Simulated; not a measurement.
Results of a calculation; reference values are marked as such.
Question: These are the eigenvalues of the occupied orbitals of an atom or ion with whole-number occupations (eV). Code: a radial shooting solver on a logarithmic mesh with Libxc functionals. Model: scalar-relativistic Kohn-Sham, r2SCAN, spin-unpolarised, spherical densities, finite nucleus; meta-GGA in the generalised Kohn-Sham scheme; Fermi nuclear charge, rms radius of each element as measured or else 0.836 A^(1/3) + 0.57 fm.

| orbital | eigenvalue |
|---|---|
| 1s | -153916.2 |
| 2s | -30163.50 |
| 2p | -23889.48 |
| 3s | -7903.421 |
| 3p | -6200.391 |
| 3d | -4972.772 |
| 4s | -2155.280 |
| 4p | -1600.532 |
| 4d | -1130.278 |
| 4f | -664.7552 |
| 5s | -511.2280 |
| 5p | -332.9960 |
| 5d | -169.3449 |
| 6s | -80.2810 |
| 6p | -38.7737 |
| 5f | -20.1620 |
| 7s | -11.5281 |

Which element is it, and in what charge state? The configuration may be excited.

Answer: Z = 103, lawrencium, charge +1: Lr+ in [Rn] 5f14 7s2. The list shows which subshells hold electrons but not how many an open one holds; the 1s level, -5656.3 hartree, gives Z - s = 106.4 by -(Z - s)^2/2, which with screening and relativity narrows Z to a few neighbours, and the depths of the outer levels then fix element, charge and occupations together.

Time and hardware: the calculation behind this needed 0.13 s of wall time on one thread (processor not recorded).
